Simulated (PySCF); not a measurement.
A series of related molecules.

All values: PBE0/pcSseg-1 (PySCF) at GFN2-xTB geometries, gas phase, one conformer each.

(1) Rank by LUMO energy, highest first.
A. `CC1=CC(F)=CC[C@@H]1F`
B. `C[C@@H]1C[C@H](F)CC[C@H]1F`
C. `C[SiH2]C1=C[C@@H](F)CC[C@@H]1F`
D. `CC1=C[C@@H](F)CC[C@H]1F`

(2) Rank by the highest IAO charge on any atom, lowest value first.
A. `[SiH2](C1=C[C@@H](F)CC[C@@H]1F)C`
B. `CC1=C[C@@H](F)CC[C@@H](F)[SiH2]1`
C. `CC1=C[C@@H](F)C[C@@H](F)[C@H]1F`
D. `C1(=CC(F)=CC[C@@H]1F)C`

(3) Rank by dipole moment, highest first.
A. `[CH3:1][C:2]1=[CH:3][C@@H:4]([F:5])[CH2:6][C@@H:7]([F:8])[C@H:9]1[F:10]` with C2–C3–C4–F5 -138°, C3–C4–C6–C7 47°, C4–C6–C7–F8 172°, C6–C7–C9–F10 -66°
B. `[CH3:1][SiH2:2][C:3]1=[CH:4][C@@H:5]([F:6])[CH2:7][CH2:8][C@@H:9]1[F:10]` with C1–Si2–C3–C4 -13°, C3–C4–C5–F6 -138°, C4–C5–C7–C8 47°, C5–C7–C8–C9 -64°, C7–C8–C9–F10 172°
C. `[CH3:1][C:2]1=[CH:3][C@@H:4]([F:5])[CH2:6][CH2:7][C@@H:8]([F:9])[SiH2:10]1` with C2–C3–C4–F5 169°, C3–C4–C6–C7 96°, C4–C6–C7–C8 -73°, C6–C7–C8–F9 -61°
D. `[CH3:1][C@@H:2]1[CH2:3][C@H:4]([F:5])[CH2:6][CH2:7][C@H:8]1[F:9]` with C1–C2–C3–C4 -179°, C2–C3–C4–F5 178°, C3–C4–C6–C7 -58°, C4–C6–C7–C8 57°
E. `[CH3:1][C:2]1=[CH:3][C:4]([F:5])=[CH:6][CH2:7][C@@H:8]1[F:9]` with C2–C3–C4–F5 172°, C4–C6–C7–C8 23°, C6–C7–C8–F9 85°, C1–C2–C8–C7 -159°

Answers

(1) B (1.28 eV), D (-0.20 eV), C (-0.59 eV), A (-1.16 eV).

(2) C (+0.178 e), D (+0.277 e), B (+0.712 e), A (+0.767 e).

(3) A (3.23 D), E (2.53 D), C (1.64 D), B (0.48 D), D (0.16 D).

All values together:

| SMILES | change | formula | μ (D) | HOMO (eV) | LUMO (eV) | lowest IAO charge (e) | highest IAO charge (e) | lowest Hirshfeld charge (e) | highest Hirshfeld charge (e) |
| --- | --- | --- | --- | --- | --- | --- | --- | --- | --- |
| CC1=C[C@@H](F)CC[C@H]1F | parent | C7H10F2 | 2.59 | -7.59 | -0.20 | -0.426 (C) | +0.179 (C) | -0.123 (F) | +0.064 (C) |
| C[SiH2]C1=C[C@@H](F)CC[C@@H]1F | SiH2 inserted into a C-C bond | C7H12F2Si | 0.48 | -7.79 | -0.59 | -0.720 (C) | +0.767 (Si) | -0.211 (C) | +0.333 (Si) |
| C[C@@H]1C[C@H](F)CC[C@H]1F | H2 added to a C-C multiple bond | C7H12F2 | 0.16 | -8.60 | 1.28 | -0.420 (C) | +0.188 (C) | -0.123 (F) | +0.065 (C) |
| CC1=C[C@@H](F)C[C@@H](F)[C@H]1F | H on C replaced by F | C7H9F3 | 3.23 | -7.95 | -0.49 | -0.426 (C) | +0.178 (C) | -0.118 (F) | +0.065 (C) |
| CC1=C[C@@H](F)CC[C@@H](F)[SiH2]1 | SiH2 inserted into a C-C bond | C7H12F2Si | 1.64 | -7.29 | -0.48 | -0.412 (C) | +0.712 (Si) | -0.120 (F) | +0.325 (Si) |
| CC1=CC(F)=CC[C@@H]1F | C-C bond made double | C7H8F2 | 2.53 | -6.55 | -1.16 | -0.425 (C) | +0.277 (C) | -0.128 (F) | +0.073 (C) |

Conformers: `[CH3:1][C:2]1=[CH:3][C@@H:4]([F:5])[CH2:6][CH2:7][C@H:8]1[F:9]` with C2–C3–C4–F5 -142°, C3–C4–C6–C7 51°, C4–C6–C7–C8 -64°, C6–C7–C8–F9 -77°; `[CH3:1][SiH2:2][C:3]1=[CH:4][C@@H:5]([F:6])[CH2:7][CH2:8][C@@H:9]1[F:10]` with C1–Si2–C3–C4 -13°, C3–C4–C5–F6 -138°, C4–C5–C7–C8 47°, C5–C7–C8–C9 -64°, C7–C8–C9–F10 172°; `[CH3:1][C@@H:2]1[CH2:3][C@H:4]([F:5])[CH2:6][CH2:7][C@H:8]1[F:9]` with C1–C2–C3–C4 -179°, C2–C3–C4–F5 178°, C3–C4–C6–C7 -58°, C4–C6–C7–C8 57°; `[CH3:1][C:2]1=[CH:3][C@@H:4]([F:5])[CH2:6][C@@H:7]([F:8])[C@H:9]1[F:10]` with C2–C3–C4–F5 -138°, C3–C4–C6–C7 47°, C4–C6–C7–F8 172°, C6–C7–C9–F10 -66°; `[CH3:1][C:2]1=[CH:3][C@@H:4]([F:5])[CH2:6][CH2:7][C@@H:8]([F:9])[SiH2:10]1` with C2–C3–C4–F5 169°, C3–C4–C6–C7 96°, C4–C6–C7–C8 -73°, C6–C7–C8–F9 -61°; `[CH3:1][C:2]1=[CH:3][C:4]([F:5])=[CH:6][CH2:7][C@@H:8]1[F:9]` with C2–C3–C4–F5 172°, C4–C6–C7–C8 23°, C6–C7–C8–F9 85°, C1–C2–C8–C7 -159°.

Problem. Give the shifts from the parent, `CC1=C[C@@H](F)CC[C@H]1F`.

Solution. 
```tsv
SMILES	change in μ (D)	change in HOMO (eV)	change in LUMO (eV)
C[SiH2]C1=C[C@@H](F)CC[C@@H]1F	-2.11	-0.20	-0.39
C[C@@H]1C[C@H](F)CC[C@H]1F	-2.43	-1.01	+1.48
CC1=C[C@@H](F)C[C@@H](F)[C@H]1F	+0.64	-0.36	-0.29
CC1=C[C@@H](F)CC[C@@H](F)[SiH2]1	-0.95	+0.30	-0.28
CC1=CC(F)=CC[C@@H]1F	-0.06	+1.04	-0.96
```

Timing: 6 timed runs behind this (PBE0/pcSseg-1 NMR shielding; inputs of 17 to 22 atoms) needed 34 to 63 s of wall time each (median 44 s), on one thread of Arm Neoverse V2. The hosts were shared with other jobs.
